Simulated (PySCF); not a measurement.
How the electrostatic solvation energy scales with the dielectric constant

System: HBrGeS, singlet, at a GFN2-xTB geometry. Level: PBE0/6-31G (PySCF). Sums are taken with unrounded values, so a last digit can differ.

IEF-PCM at a fixed geometry gives E(solvent) - E(gas) = -5.73 kcal/mol in acetonitrile (ε = 35.688). Other solvents: tetrahydrofuran (ε = 7.4257), chloroform (ε = 4.7113).

Task: Estimate the other solvents by scaling with f(ε) = (ε - 1)/(2ε + 1) (Onsager, for a dipole).

Result: f = 0.4793 for acetonitrile; each estimate is -5.73 × f(ε)/0.4793.
| solvent | f(ε) | estimate (kcal/mol) | IEF-PCM run (kcal/mol) |
|---|---|---|---|
| tetrahydrofuran | 0.4054 | -4.85 | -4.67 |
| chloroform | 0.3561 | -4.26 | -4.00 |
The scaling leaves out higher multipoles, the cavity's shape and the solute's polarisation. Cavity and dispersion terms are in neither column.
